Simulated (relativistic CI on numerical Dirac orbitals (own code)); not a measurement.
Method of calculation: Dirac-Coulomb-Breit CI, orbitals from a KLI potential per configuration, a model potential for QED, valence Slater integrals scaled by 0.85, P86 correlation energy added to each configuration (own radial code, finite nucleus).

Configurations in the expansion (outside the closed core [Rn]): 6d2.7s2, 6d3.7s, 6d.7s2.5f, 6d.7s2.7p, 6d2.7s.7p, 6d4, 6d2.7s.5f, 6d3.7p, 6d2.7s.7d, 6d.7s2.6f, 6d3.5f, 6d.7s2.8p, 6d.7s2.8s, 7s2.5f.7d, 6d.7s2.9s, 6d2.7s.8s, 6d3.8s, 6d.7s.7p.8s, 6d2.5f.8s, 6d.7s.5f.7d, 6d.7s2.8d, 6d.7s2.9p, 7s2.5f.8s, 6d.7s.5f.7p, 7s.5f2.7p, 7s.5f.7p2, 6d.5f.7p2, 6d.5f2.7p, 6d.5f.7p.7d, 7s2.5f.7p, 7s.5f.7p.7d, 7s2.7p2, 7s.7p3, 7s.7p2.7d, 7s2.5f2, 7s.5f3, 7s.5f2.7d, 6d2.7p2, 6d.7p3, 6d.7s.7p2, 6d.7p2.7d, 6d2.5f2, 6d.5f3, 6d2.5f.7p, 7s2.6f.7p, 7s.6f.7p2, 7s.5f.6f.7p, 7s.6f.7p.7d, 6d.7s.5f.6f, 7s.5f2.6f, 6d.5f.6f.7p, 6d.5f2.6f, 6d.5f.6f.7d, 7s2.8s2, 7s.7p.8s2, 7s.5f.8s2, 7s.7d.8s2. Double excitations out of closed p, d and f shells are left out; levels of such configurations are missing from the list, as are those of other unlisted configurations, and high levels can miss mixing partners. These lack a partner that the ground configuration has and come out too high: 6d.7s2.6f, 6d.7s2.8p, 6d.7s2.8s, 6d.7s2.9s, 6d.7s2.8d.

Correlation outside the listed configurations is missing or only estimated: errors of thousands of cm⁻¹ between configurations and terms are usual at this charge. Rates and lifetimes follow the computed energies and can be off by large factors. The fine structure of a lone outer electron comes out too small, for d and f at times inverted, and misplaced configurations move strength between like terms. 16 of the 38 excited levels that our extract of the measured tables holds in this range could be paired (the sources list more); they are missed by 1007 cm⁻¹ on average and 3139 at most, and levels without a partner can miss by more. Some levels of the ground configuration have no partner and can miss by 10 % or more.

Outline of the computed level scheme of Th I. Lowest level of each configuration: 6d2.7s2 3F_2 at 0.0000 eV; 6d3.7s 5F_1 at 0.7439 eV; 6d.7s2.7p 3F°_2 at 1.0923 eV; 6d.7s2.5f 3H°_4 at 1.3557 eV; 6d2.7s.7p 3F°_3 at 1.4669 eV.

Some strong electric-dipole decays among the lowest 45 levels: 6d2.7s.7p 5F°_1 → 6d2.7s2 3P_1 (1.1e+06 s⁻¹); 6d2.7s.7p 5F°_1 → 6d2.7s2 3P_2 (1.1e+06 s⁻¹); 6d2.7s.7p 5G°_2 → 6d2.7s2 3P_2 (8.3e+05 s⁻¹); 6d2.7s.7p 5G°_2 → 6d2.7s2 3P_1 (7.1e+05 s⁻¹); 6d2.7s.7p 5G°_4 → 6d2.7s2 3F_3 (7.1e+05 s⁻¹); 6d2.7s.7p 5G°_3 → 6d2.7s2 3P_2 (5.5e+05 s⁻¹); 6d2.7s.7p 3F°_3 → 6d2.7s2 3F_2 (4.2e+05 s⁻¹).

Rates of lines that live on the mixing of spin multiplicities can be off by large factors.

LS names give the leading component of a level, which can be under half, so a name can repeat, a term be missing and a line seem to break the LS rules.

The calculation behind this took 19 s of wall time on one thread of Intel Xeon 6975P-C (Granite Rapids). The host was shared with other jobs.
